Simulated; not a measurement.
Reactions of FGa2H3 (`[F][GaH][GaH2]`).

Calculated with an electronic-structure code (gas phase, PBE0-D4/def2-TZVP geometries, no zero-point term in ΔE). CCSD(T)/CBS adds triple-zeta CCSD(T) − MP2 to the extrapolated MP2 energy (def2 sets, frozen cores). This one scheme is used for every species. Functionals use def2-TZVPP. For Ga, Se outer-core shells are correlated without core-valence functions, which leaves a few kJ/mol of doubt a bond. Scalar relativity is left out up to krypton. Each species was taken in one conformer, which may not be the lowest. Close contacts that the SMILES don't draw, and that count in the energies: Ga···O 2.21 Å in `OB[NH][GaH2]`; Ga···O 2.32 Å in `C[CH](O)[GaH2]`.

```csv
reaction,r2SCAN-D4 (kcal/mol),PBE-D4 (kcal/mol),CCSD/CBS(def2) (kcal/mol)
`[F][GaH][GaH2]` + `CC[SiH3]` → `[SiH3]C[CH2][GaH2]` + `[F][GaH2]`,13.5,14.5,13.8
`[F][GaH][GaH2]` + H–F → `[F][GaH][F]` + `[GaH3]`,-11.9,-7.9,-9.3
`[F][GaH][GaH2]` + `CC(C)N` → `CC(C)[NH][GaH][F]` + `[GaH3]`,-1.2,1.3,-1.4
`[F][GaH][GaH2]` + `NBO` → `OB[NH][GaH2]` + `[F][GaH2]`,1.1,4.9,1.0
`[F][GaH][GaH2]` + `C[SeH]` → `C[Se][GaH2]` + `[F][GaH2]`,-18.1,-16.3,-17.2
`[F][GaH][GaH2]` + `CC(O)Cl` → `C[CH](O)[GaH2]` + `[F][GaH][Cl]`,-19.6,-16.5,-20.1
`[F][GaH][GaH2]` + `BN` → `B[NH][GaH2]` + `[F][GaH2]`,0.8,3.4,-0.1
`[F][GaH][GaH2]` + `BN[SiH3]` → `B[NH][GaH][F]` + `[SiH3][GaH2]`,5.0,4.9,5.6
```

Question: Give the CCSD(T)/CBS values in the same order. (Estimate.)

Answer: Computed: 12.8, -9.1, -2.0, 0.3, -17.8, -20.4, -0.4, 5.1 kcal/mol.

Largest T1 diagnostic: 0.015, for `[F][GaH][F]`.

Wall times of runs on species here (2 to 15 atoms): PBE-D4/def2-TZVPP single point (21 runs), 0.2 to 8.5 s each on 2 to 4 threads, plus one NVIDIA H100 GPU for one of the runs; PBE0-D4/def2-TZVP vibrational analysis (20 runs), 1.2 s to 3.8 min each on 2 to 4 threads, plus one NVIDIA H100 GPU for one of the runs. They ran on various AMD EPYC and Arm Neoverse processors (where recorded). Some hosts and some GPUs were shared with other jobs. The program was a development build.
